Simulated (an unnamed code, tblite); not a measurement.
Isomers of Zn4Br8⁻ (doublet), found by a short tight-binding search and relaxed with PBE-D4/def2-SVP in the unnamed code.

The xTB rows come from tblite. B3LYP takes the VWN-RPA correlation. Single mean-field runs in def2-TZVP are fitted with def2-universal-jkfit.

Other spin states weren't relaxed.

A:

```xyz
12

Zn   -1.3731    1.1428    2.2742
Zn    1.7870    2.4659   -0.4195
Zn   -1.2989   -0.1486   -1.7318
Zn    0.1610   -2.8067    1.2434
Br   -2.6153    0.8307    0.0735
Br    1.0415   -4.8660    1.8094
Br   -0.3051   -2.3883   -1.0714
Br    0.8175    1.1763   -2.1925
Br   -2.3890   -0.4443   -3.7718
Br    0.8224    2.4970    1.7628
Br   -0.3160   -1.1780    2.9201
Br    3.6681    3.7191   -0.8965
```

B:

```xyz
12

Zn    1.5265    0.3325    1.6338
Zn   -2.4023   -0.0492    0.0899
Zn   -0.5787   -2.4335   -0.2849
Zn    1.4000    0.7361   -1.6175
Br   -0.9073   -0.2628   -2.0023
Br    1.0092    2.3229    0.2479
Br    2.4646    1.3229   -3.5847
Br    2.7418    0.4426    3.5982
Br   -3.2420   -2.3657   -0.1710
Br    2.3373   -1.1748   -0.2380
Br   -0.7483   -0.7606    1.9388
Br   -3.6009    1.8895    0.3897
```

C:

Cartesian coordinates in Å:
```
Zn 0.951 -1.324 -1.568
Zn -1.657 0.792 -0.843
Zn -0.504 0.300 2.327
Zn 2.692 1.200 0.013
Br 0.298 -2.701 -3.300
Br 1.852 0.930 2.424
Br 3.139 -1.328 -0.526
Br -1.642 2.210 1.161
Br -3.413 0.683 -2.327
Br 0.647 1.225 -1.881
Br -1.528 -0.610 4.197
Br -0.835 -1.378 0.323
```

Problem. Estimate which lies lowest at each level, and how far above it the others are (kcal/mol).

Solution. 
```json
{"level": "GFN1-xTB", "A": "0.0", "B": "6.2", "C": "4.1"}
{"level": "GFN2-xTB", "A": "31.1", "B": "0.0", "C": "6.7"}
{"level": "PBE-D4/def2-SVP", "A": "16.7", "B": "0.0", "C": "0.7"}
{"level": "PBE-D4/def2-TZVP", "A": "11.5", "B": "1.5", "C": "0.0"}
{"level": "r2SCAN-D4/def2-TZVP", "A": "12.0", "B": "2.0", "C": "0.0"}
{"level": "B3LYP-D4/def2-TZVP", "A": "10.6", "B": "2.8", "C": "0.0"}
{"level": "PBE0-D4/def2-SVP", "A": "17.1", "B": "0.0", "C": "0.4"}
{"level": "PBE0-D4/def2-TZVP", "A": "12.4", "B": "1.7", "C": "0.0"}
```
Point groups (tolerance 0.1 Å): A Cs, B Cs, C not assigned. Lower isomers may exist. From def2-SVP to def2-TZVP the PBE0 values move by up to 4.6 kcal/mol, so results in the small set are rough.

Run times (inputs of 12 atoms; wall time), on AMD EPYC 7R13 plus one NVIDIA H100 GPU: PBE0-D4/def2-SVP single point in the unnamed code (3 runs), 10 to 14 s each on one NVIDIA H100 GPU, with 2 threads; B3LYP-D4/def2-TZVP single point in the unnamed code (3 runs), 13 to 18 s each on one NVIDIA H100 GPU, with 2 threads; PBE-D4/def2-TZVP single point in the unnamed code (3 runs), 14 to 16 s each on one NVIDIA H100 GPU, with 2 threads. Each time covers all that its run computed. The hosts and some GPUs were shared with other jobs. The unnamed code was a development build.
